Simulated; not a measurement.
Species: Db I. Configuration: [Rn] 5f14 6d3 7s2 (the NIST ground configuration). All-electron calculation, scalar-relativistic Kohn-Sham, r2SCAN, spin-polarised, spherical densities, finite nucleus; open shells are filled with parallel spins first (spin-orbit coupling, left out, can overturn this in heavy ions); meta-GGA in the generalised Kohn-Sham scheme; Fermi nuclear charge, rms radius 5.96 fm (estimated from 0.836 A^(1/3) + 0.57 fm). Program: a radial shooting solver on a logarithmic mesh with Libxc functionals.

Local quantities along the radius. ELF = 1/(1 + alpha^2) is the electron localisation function; alpha = (tau - tau_W)/tau_unif compares the Pauli kinetic energy density with that of the uniform gas (summed over spins). tau is taken from the large components.

```
   r/bohr * ELF (the largest magnitude, 1, reaches the edge; | marks zero)
0.0004769 |                                                      *
0.0006567 |                                                      *
0.0009044 |                                                      *
 0.001236 |                                                      *
 0.001702 |                                                      *
 0.002343 |                                                      *
 0.003227 |                                                      *
 0.004444 |                                                     *
 0.006071 |                                                    *
 0.008361 |                                            *
  0.01151 |                          *
  0.01586 |                 *
  0.02184 |                            *
  0.03007 |                                        *
  0.04108 |                                    *
  0.05657 |                    *
  0.07791 |                          *
   0.1073 |                                     *
   0.1478 |                    *
   0.2019 |                           *
    0.278 |                                     *
   0.3828 |                *
   0.5272 |                              *
    0.726 |                               *
   0.9918 |                        *
    1.366 |                           *
    1.881 |                   *
     2.59 |                 *
    3.567 |                        *
    4.873 |             *
    6.711 | *
    9.242 *
```

On this mesh the ELF has minima near r = 0.016, 0.066, 0.17, 0.38, 2.2 bohr, which separate the shells, and maxima near 0.035 (0.75), 0.11 (0.70), 0.28 (0.70), 0.62 (0.65), 1.4 (0.50), 3.6 (0.46).

Timing: the calculation behind this took 0.33 s of wall time on one thread of Arm Neoverse V2. The host was shared with other jobs, which can slow a run.
